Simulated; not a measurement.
I₂, triplet, geometry from GFN2-xTB (a higher spin typed on purpose: for a closed-shell molecule this is an excited state) (all electrons, no relativity).

The program was given this input:
Input:
```yaml
crystal:
  periodic: [false, false, false]
  atoms:
    - {symbol: I, position_ang: [-0.00000000, -0.00000000, -1.58419703]}
    - {symbol: I, position_ang: [0.00000000, 0.00000000, 1.58419703]}
basis:
  gaussian:
    orbitals: STO-3G
hamiltonian:
  xc: hf
magnetization: {spin_polarized: true, initial_magnetization: 2}
```

Problem. Predict the number of basis functions from HF/STO-3G.

Solution. 54

Problem. What is the computed total energy (HF/STO-3G)?

Solution. -13701.3446 Eh

Problem. Roughly what does it cost on one core?

Solution. around 14 core-seconds (rough).
